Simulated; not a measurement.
The neptunium ion Np2+, 91 electrons, occupied as [Xe] 4f14 5d10 5f7 6p6 (not the ground configuration). Calculated with a radial shooting solver on a logarithmic mesh with Libxc functionals: scalar-relativistic Kohn-Sham, PBEsol, spin-polarised, spherical densities, finite nucleus; open shells are filled with parallel spins first (spin-orbit coupling, left out, can overturn this in heavy ions); Fermi nuclear charge, rms radius 5.7436 fm.

Local quantities along the radius. ELF = 1/(1 + alpha^2) is the electron localisation function; alpha = (tau - tau_W)/tau_unif compares the Pauli kinetic energy density with that of the uniform gas (summed over spins); r v_xc is r times the local exchange-correlation potential of spin up (hartree bohr); 4 pi r^2 rho is in e/bohr; s = |grad rho|/(2 (3 pi^2)^(1/3) rho^(4/3)) is the reduced gradient. tau is taken from the large components.

r (bohr)     ELF    alpha   r v_xc  4 pi r^2 rho       s
0.0009779  1.000  0.02070  -0.1478         22.64  0.9460
0.001315   0.999  0.02403  -0.1743         32.88  0.8293
0.001754   0.999  0.02891  -0.2067         46.24  0.7471
0.002358   0.999  0.03682  -0.2471         63.73  0.6905
0.00317    0.997  0.05013  -0.2939         84.41  0.6596
0.004262   0.995  0.07430  -0.3454         106.1  0.6531
0.00573    0.985   0.1224  -0.3980         124.5  0.6703
0.007703   0.951   0.2278  -0.4462         134.2  0.7078
0.01036    0.817   0.4726  -0.4839         131.8  0.7455
0.01381    0.524   0.9531  -0.5094         122.1  0.7152
0.01857    0.337    1.402  -0.5441         119.2  0.5210
0.02497    0.455    1.095  -0.6411         138.6  0.3096
0.03357    0.694   0.6634  -0.7795         172.0  0.3021
0.04514    0.723   0.6189  -0.8757         181.6  0.4153
0.06068    0.467    1.069  -0.8970         155.6  0.4655
0.08159    0.380    1.277  -0.9646         148.3  0.2573
0.1088     0.653   0.7284   -1.163         174.6  0.2359
0.1463     0.628   0.7704   -1.227         154.0  0.4229
0.1967     0.308    1.500   -1.167         109.6  0.3242
0.2645     0.611   0.7984   -1.407         125.0  0.1739
0.3556     0.683   0.6815   -1.482         106.5  0.4185
0.478      0.322    1.450   -1.253         53.16  0.5287
0.6427     0.538   0.9260   -1.340         40.76  0.2847
0.8572     0.629   0.7677   -1.408         31.23  0.4729
1.152      0.372    1.299   -1.302         16.38  0.5870
1.549      0.425    1.162   -1.251         9.689  0.5549
2.083      0.461    1.081   -1.129         4.999  0.8742
2.801      0.186    2.089  -0.8181         1.447   1.732
3.766      0.017    7.610  -0.4911        0.2120   3.879
5.063      0.001    38.73  -0.3421       0.01669   9.945

On this mesh the ELF has minima near r = 0.019, 0.070, 0.20, 0.48, 1.3 bohr, which separate the shells, and maxima near 0.039 (0.74), 0.13 (0.70), 0.31 (0.71), 0.74 (0.66), 1.8 (0.48).

Timing: the calculation behind this took 0.44 s (wall time) on one thread (processor not recorded).
